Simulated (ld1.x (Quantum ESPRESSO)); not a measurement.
Sc: PAW pseudisation with PBE, scalar-relativistic reference atom.

Sc (Z = 21), PAW, made with ld1.x (Quantum ESPRESSO) 7.5 (PBE, scalar-relativistic). Core [Ne], reference 3s2 3p6 3d1 4s2 4p0. Waves: 3s (bound): rcut 1.40, rcutus 1.85 bohr; 4s (bound): rcut 1.40, rcutus 1.85 bohr; 3p (bound): rcut 1.60, rcutus 1.90 bohr; 4p (bound, empty): rcut 1.60, rcutus 1.90 bohr; 3d (bound): rcut 1.35, rcutus 1.60 bohr; 3d channel at 4.15 Ry: rcut 1.35, rcutus 1.60 bohr. Local part: all-electron potential smoothed inside 1.20 bohr (lloc = -2). Core correction: Bessel-smoothed model core inside 1.24 bohr. Augmentation charge: BESSEL, radius 1.35 bohr.

All-electron outer shells of the reference configuration (PBE, scalar-relativistic, ld1.x):

```csv
shell,level (eV),outermost node (bohr),outermost maximum (bohr)
2s,-474.33,0.10,0.28
2p,-388.26,–,0.23
3s,-55.04,0.42,0.92
3p,-33.63,0.39,0.97
4s,-4.18,1.33,3.14
3d,-3.23,–,1.10
4p,-1.47,1.49,4.03
```

What the tests gave:

- Configuration tests: test run stopped at test 3 of 7 (negative rho)
- Lowest eigenvalue of the overlap operator: -1.68 (p channel); it is negative, so in a basis up to 400 Ry S is not positive definite and the file is unfit for use

The ghost test of this file was not conclusive. Its overlap operator is not positive definite in a basis up to 400 Ry (lowest eigenvalue p -1.68), so the file is unfit for use: the generalised eigenproblem breaks down once the basis is large enough, and its test numbers describe a broken file.

Generation and tests took about 4.1 s on one core of a shared server CPU.
